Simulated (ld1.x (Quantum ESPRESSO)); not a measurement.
## Building the PAW potential for niobium (PBE, scalar-relativistic).

Input for ld1.x (Quantum ESPRESSO) 7.5:

```
&input
   title='Nb', zed=41., rel=1, dft='PBE', iswitch=3,
   config='[Kr] 4d4 5s1 5p0',
   nld=3, rlderiv=2.40, eminld=-5.0, emaxld=5.0, deld=0.02
 /
 &inputp
   pseudotype=3, lpaw=.true., tm=.true., lloc=-2, rcloc=1.55,
   nlcc=.true., new_core_ps=.true., rcore=1.60,
   which_augfun='PSQ', rmatch_augfun_nc=.true.,
   file_pseudopw='Nb.UPF', file_wfcaegen='ae.wfc', file_wfcncgen='nc.wfc', file_beta='beta', file_chi='chi', file_wfcusgen='us.wfc'
 /
6
5S  1  0   1.00   0.00  1.65  2.20  0.0
5S  1  0   0.00   2.55  1.65  2.20  0.0
4P  2  1   6.00   0.00  1.75  2.00  0.0
5P  3  1   0.00   0.00  1.75  2.00  0.0
4D  3  2   4.00   0.00  1.40  1.95  0.0
4D  3  2   0.00   4.65  1.40  1.95  0.0
 &test
   configts(1)='4p6 4d4 5s1 5p0'
 /
```

Command:

```bash
ld1.x < Nb.in > Nb.out
```

The program printed (shortened: banner, matrices, multipoles, cross overlaps and the repeated all-electron block are left out):

```
[... start of the log left out ...]
     s(5S/5S) =  1.000000  <r> =   3.7295  <r2> =   16.0135  r(max) =   3.0769
     s(5P/5P) =  1.000000  <r> =   5.4740  <r2> =   35.3447  r(max) =   4.2585

     ------------------------ End of All-electron run ------------------------

     --------------------- Generating PAW atomic setup --------------------

      Generating local potential from pseudized AE potential:
      Matching radius rcloc =   1.5500
      Enforcing V''(0)=0 (lloc=-2)

      Local pseudo, rcloc= 1.547 Estimated cut-off energy=    13.21 Ry

      Computing core charge for nlcc:

       r > 1.61 : true rho core
      Core charge pseudized with two Bessel functions
      Integrated core pseudo-charge :   3.16
      Wfc-us  5S rcutus= 2.196  Estimated cut-off energy=    24.20 Ry
      Wfc-us  5S rcutus= 2.196  Estimated cut-off energy=    11.19 Ry
      Wfc-us  4P rcutus= 1.987  Estimated cut-off energy=    21.39 Ry
      Wfc-us  5P rcutus= 1.987  Estimated cut-off energy=    39.03 Ry
      Wfc-us  4D rcutus= 1.938  Estimated cut-off energy=    30.18 Ry
      Wfc-us  4D rcutus= 1.938  Estimated cut-off energy=    57.19 Ry

     Required augmentation: PSQ   radius:    2.200000

     Q pseudized with Bessel functions
     Expected ecutrho=     214.2823 due to l1=  2   l2=  2

 %%%%%%%%%%%%%%%%%%%%%%%%%%%%%%%%%%%%%%%%%%%%%%%%%%%%%%%%%%%%%%%%%%%%%%%%%%%%%%
     Error in routine new_paw_hamiltonian (1):
     negative rho
 %%%%%%%%%%%%%%%%%%%%%%%%%%%%%%%%%%%%%%%%%%%%%%%%%%%%%%%%%%%%%%%%%%%%%%%%%%%%%%

     stopping ...
```

The run stopped because the spherical valence density built from the smooth waves and the augmentation charge turned negative at some radius.

The run took about 0.19 s on one core of a shared server CPU.
